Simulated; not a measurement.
A set of 12 reactions (group exchange), with CCSD(T)/CBS values in kJ/mol:

```
                                                                                  reaction     ΔE
                                `F[SiH](F)[Si](F)(F)F` + CH₄ → `C[Si](F)(F)F` + `F[SiH2]F`  -45.8
                               `[NH2][SnH2][Cl]` + `C#CCNCO` → `C#[C][SnH2][Cl]` + `NCNCO`   20.5
                                  `C=C[SiH2][SiH2]Cl` + CH₃OH → `OC[SiH2]Cl` + `C=C[SiH3]`   10.7
   `O[B](F)[GeH2][SiH3]` + `[SiH3][SiH2][GeH3]` → `[SiH3][GeH2][SiH2][SiH2][GeH3]` + `OBF`  -43.2
                           `C#[C][Al]([NH2])[F]` + `NCF` → `C#[C][Al]([NH2])[NH2]` + `FCF`  120.5
                       `[SiH3]OB1N[SiH2]1` + `FB[SeH]` → `FB([SiH3])[SeH]` + `OB1N[SiH2]1`  116.0
     `[SiH3][SiH2][SiH2][GeH3]` + `[SiH3][GeH3]` → `[GeH3][SiH2][SiH2][SiH2][GeH3]` + SiH₄  -10.3
                             `CO[SiH](F)SC` + `SS[SiH2]Cl` → `CO[SiH](F)S[SiH2]Cl` + `CSS`  -19.1
                           `C[BH][AlH][OH]` + `C=C[SiH3]` → `CB/C=C/[SiH3]` + `[OH][AlH2]`  -55.0
                                   `C[CH2][SbH][OH]` + SiH₄ → `[OH][SbH][CH2][SiH3]` + CH₄  -61.3
`[SiH3]CC1[SiH2][SiH2]1` + `[CH3][SbH][SH]` → `[CH3][Sb]([SiH3])[SH]` + `CC1[SiH2][SiH2]1`  -43.7
                             `F[CH]1[O][GeH2]1` + `[SnH4]` → `[SnH3][CH]1[O][GeH2]1` + H–F  -50.3
```

Calculated with an electronic-structure code (gas phase, PBE0-D4/def2-TZVP geometries, no zero-point term in ΔE). CCSD(T)/CBS adds triple-zeta CCSD(T) − MP2 to the extrapolated MP2 energy (def2 sets, frozen cores). This one scheme is used for every species. DFT in def2-TZVPP. B3LYP here is the variant with VWN-RPA as its local correlation; programs differ in this. def2 core potentials past Kr. For Ge, Sb, Se, Sn outer-core shells are correlated without core-valence functions, which leaves a few kJ/mol of doubt a bond. Scalar relativity is left out up to krypton. One conformer a species, not always the lowest.

(1) Give the mean, mean absolute and largest difference (level minus CCSD(T)/CBS, kJ/mol) for: r2SCAN-D4, PBE0-D4, B3LYP-D4, ωB97X-V, ωB97M-V, r2SCAN, PBE0, B3LYP, HF/def2-TZVPP, MP2/def2-TZVPP, SCS-MP2/def2-TZVPP, SCS-MP2/def2-QZVPP, HF/CBS(def2), CCSD/CBS(def2). (Estimate.)

The largest T1 diagnostic in the set is 0.015, for `F[CH]1[O][GeH2]1` (customary mark 0.02).

CCSD(T)/CBS is a level of theory with its own doubt, and the functionals carry their triple-zeta basis error, so these figures describe this set and don't rank the functionals.

Answers

(1) Computed: 
```
             level  mean  mean absolute  largest
         r2SCAN-D4   2.9            5.9     34.0
           PBE0-D4   2.1            6.6     25.9
          B3LYP-D4   3.3            4.7     29.7
           ωB97X-V   3.5            5.1     30.8
           ωB97M-V   1.5            4.7     27.8
            r2SCAN   3.4            6.1     35.6
              PBE0   4.0            7.8     31.6
             B3LYP   6.7            7.2     39.9
     HF/def2-TZVPP   6.9           10.5     40.8
    MP2/def2-TZVPP  -2.1            3.9     -8.0
SCS-MP2/def2-TZVPP   0.5            3.7     10.8
SCS-MP2/def2-QZVPP   0.3            2.8     11.7
      HF/CBS(def2)   7.3           10.8     39.9
    CCSD/CBS(def2)   1.1            1.4      3.6
```

Wall-clock times of runs on species here (2 to 17 atoms): PBE0-D4/def2-TZVPP single point (45 runs), 0.15 to 8.5 s each on 2 to 8 threads, plus one NVIDIA H100 GPU for 5 of the runs; r2SCAN-D4/def2-TZVPP single point (45 runs), 0.5 to 11 s each on 2 to 8 threads, plus one NVIDIA H100 GPU for 5 of the runs; wB97X-V/def2-TZVPP single point (45 runs), 0.4 to 28 s each on 2 to 8 threads, plus one NVIDIA H100 GPU for 5 of the runs; CCSD(T)/def2-QZVPP single point (11 runs), 0.75 to 87 s each on 2 to 4 threads, plus one NVIDIA H100 GPU for 3 of the runs; PBE0-D4/def2-TZVP relaxation (45 runs), 0.76 s to 12 min each on 2 to 8 threads, plus one NVIDIA H100 GPU for 5 of the runs; PBE0-D4/def2-TZVP vibrational analysis (28 runs), 1.2 s to 3.5 min each on 2 to 8 threads. They ran on various AMD EPYC, Arm Neoverse and Intel Xeon processors (where recorded). Some hosts and some GPUs were shared with other jobs. The program was a development build.
